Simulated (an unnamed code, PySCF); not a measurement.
Gas-phase reaction R1 + 2 R2 → P1, each structure at its B3LYP-D3(BJ)/def2-SVP stationary point, reached from a drawn start (curvature not checked).
R1: H6O7Si2 (SMILES O[Si](O)(O)O[Si](O)(O)O), charge 0, multiplicity 1.
P1, F2H8O7Si2 (SMILES F.F.O[Si](O)(O)O[Si](O)(O)O) (charge 0, multiplicity 1):
```xyz
19

O      3.02051     0.10454     0.42844
Si     1.56038    -0.64347     0.46153
O      1.44894    -1.75274    -0.74761
O      1.29331    -1.17871     1.97529
O      0.40761     0.56373     0.10648
Si    -1.11706     0.53558    -0.51320
O     -1.49782     1.99262    -1.13397
O     -1.11571    -0.75660    -1.54684
O     -2.26166     0.17645     0.66156
H      3.57460    -0.10169    -0.33293
H      0.61224    -1.73506    -1.24124
H      0.39276    -1.52052     2.13038
H     -0.71430     2.55634    -1.29761
H     -1.94904    -1.03484    -1.94599
H     -2.68048     0.93718     1.08697
F      1.06901     2.80602    -1.00348
H      1.09871     2.03199    -0.45363
F     -1.33497    -1.87176     1.84874
H     -1.80723    -1.10907     1.51721
```
R2, HF (SMILES F) (charge 0, multiplicity 1):
```xyz
2

F      0.000     0.000     0.462
H      0.000     0.000    -0.462
```

P less R. No zero-point or thermal terms. One arrangement of each flexible species, with no search for the lowest. No counterpoise correction.

Programs: unnamed code; PySCF for the D3/D4 terms. All values are computed, each at the level named.

Q: What reaction energy does BLYP-D3(BJ)/def2-TZVPP give?

A: -1.00 eV

Q: Predict the reaction energy from PBE0-D4/def2-TZVPP.

A: -0.95 eV

Q: What is the computed reaction energy (B3LYP-D4/def2-TZVPP)?

A: -0.96 eV
